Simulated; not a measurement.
Reactions of C3H10AlN, SMILES `CC(C)[NH][AlH2]`.

Isolated molecules relaxed with PBE0-D4/def2-TZVP; ΔE leaves out vibrations. CBS: MP2 limit from def2 TZ/QZ plus the TZ coupled-cluster correction, frozen cores. This one scheme is used for every species. Elements past krypton have def2 core potentials. For Sb outer-core shells are correlated without core-valence functions, which leaves a few kJ/mol of doubt a bond. One conformer a species, not always the lowest.

Problem. Order these by ΔE at CCSD(T)/CBS, lowest first. (Estimate.)
A. `CC(C)[NH][AlH2]` + `CCCO` → `CC[CH](O)[AlH2]` + `CC(C)N`
B. `CC(C)[NH][AlH2]` + `OP[SiH3]` → `O[P]([AlH2])[SiH3]` + `CC(C)N`
C. `CC(C)[NH][AlH2]` + `FC1=CCC1(F)F` → `CC(C)[NH][AlH][F]` + `FC1(F)C=CC1`
D. `CC(C)[NH][AlH2]` + `CBCl` → `[AlH2][BH]Cl` + `CNC(C)C`
E. `CC(C)[NH][AlH2]` + `[NH2][SbH][OH]` → `C[O][SbH][NH2]` + `CC[NH][AlH2]`
F. `CC(C)[NH][AlH2]` + `B1N[SiH2]1` → `CN1B[SiH2]1` + `CC[NH][AlH2]`
G. `CC(C)[NH][AlH2]` + `CN1C[SiH2]1` → `[AlH2][N]1C[SiH2]1` + `CNC(C)C`
H. `CC(C)[NH][AlH2]` + `[OH][Al]([F])[Cl]` → `CC(C)[O][Al]([F])[Cl]` + `[NH2][AlH2]`

Solution. C (-272.8 kJ/mol), G (-12.2 kJ/mol), H (+8.2 kJ/mol), F (+31.9 kJ/mol), B (+54.4 kJ/mol), E (+63.6 kJ/mol), A (+130.1 kJ/mol), D (+217.8 kJ/mol).

Largest T1 diagnostic: 0.014, for `[NH2][SbH][OH]`.

Wall times of runs on species here (5 to 16 atoms): PBE0-D4/def2-TZVP relaxation (22 runs), 9 to 84 s each on 2 to 4 threads, plus one NVIDIA H100 GPU for 2 of the runs; PBE0-D4/def2-TZVP vibrational analysis (18 runs), 35 s to 4.3 min each on 2 to 4 threads. They ran on various AMD EPYC, Arm Neoverse and Intel Xeon processors (where recorded). Some hosts and some GPUs were shared, and the program was a development build.
